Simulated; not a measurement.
Worked example: the barrier

An elementary step of C₂H₈AlFO, singlet (C₂H₇AlO ([CH3][Al]([CH3])[OH]) + HF → CH₄AlFO ([CH3][Al]([OH])[F]) + CH₄; bonds formed: C2–H5; dative contacts that become bonds: Al1–F6; bonds broken: Al1–C2, H5–F6). “Start” is the structure reached by relaxing down from the saddle towards the reactants; PBE0-D4/def2-TZVP structures. The saddle:

Al1  (-0.478, 0.216, -0.070)
C2  (1.163, 0.035, 1.158)
C3  (-0.263, -0.219, -1.947)
O4  (-1.596, 1.428, 0.347)
H5  (-0.042, -1.094, 1.268)
F6  (-0.948, -1.433, 0.933)
H7  (1.212, 0.996, 1.679)
H8  (2.010, -0.030, 0.468)
H9  (1.395, -0.707, 1.939)
H10  (0.250, -1.174, -2.092)
H11  (0.321, 0.546, -2.467)
H12  (-1.231, -0.279, -2.452)
H13  (-1.794, 1.715, 1.235)
(Å)

Program: an electronic-structure code. Basis: def2-TZVPP and def2-QZVPP. Cores are frozen in the correlated methods.

Energies in eV:

| quantity | saddle | start |
| --- | --- | --- |
| Hartree–Fock, triple zeta (X = 3) | -13518.46845 | -13518.90575 |
| Hartree–Fock, quadruple zeta (X = 4) | -13519.00970 | -13519.44193 |
| MP2 correlation, X = 3 | -26.43672 | -26.13014 |
| MP2 correlation, X = 4 | -28.46341 | -28.15888 |
| CCSD(T) correlation, X = 3 | -28.33357 | -28.06278 |

**Question.** Work out the barrier at the basis limit: extrapolate Hartree–Fock as E(X) = E∞ + A exp(−7.88 √X) and the MP2 correlation as E(X) = E∞ + B X^−2.97 (the exponents that Neese and Valeev fitted for def2-TZVPP and QZVPP), then add CCSD(T) − MP2 in triple zeta.

**Answer.** Each step is linear, so take the differences first (saddle − start): Hartree–Fock 0.43730 (X = 3) and 0.43223 (X = 4); MP2 correlation -0.30658 and -0.30453; CCSD(T) correlation -0.27079.
Two points give E∞ = E(4) + w [E(4) − E(3)], with w = 1/(exp(7.88 (2 − √3)) − 1) = 0.1377 for Hartree–Fock and w = 1/((4/3)^2.97 − 1) = 0.7407 for the correlation.
Hartree–Fock: 0.43223 + 0.1377 × (-0.00507) = 0.4315 eV.
MP2 correlation: -0.30453 + 0.7407 × 0.00205 = -0.3030 eV.
CCSD(T) − MP2: -0.27079 − (-0.30658) = 0.0358 eV.
Sum: 0.4315 + (-0.3030) + 0.0358 = 0.1643 eV, or 3.79 kcal/mol. Plain CCSD(T) in triple zeta gives 0.1665 eV, so the larger basis shifts the result by -0.0022 eV.

The T1 diagnostic stays at or below 0.012.

Labels in which every atom is bracketed show which atoms are joined, not bond orders.

For scale, one of the runs: CCSD(T)/def2-TZVPP, 278 basis functions, launched by `dft run in.yaml --threads 8 --pin off --events-out ev --progress --plain --max-ram 19148MiB`. Time: 2.4 min of wall clock on 8 CPU threads of an Intel Xeon; the host was shared. Peak host memory: 8 GiB.
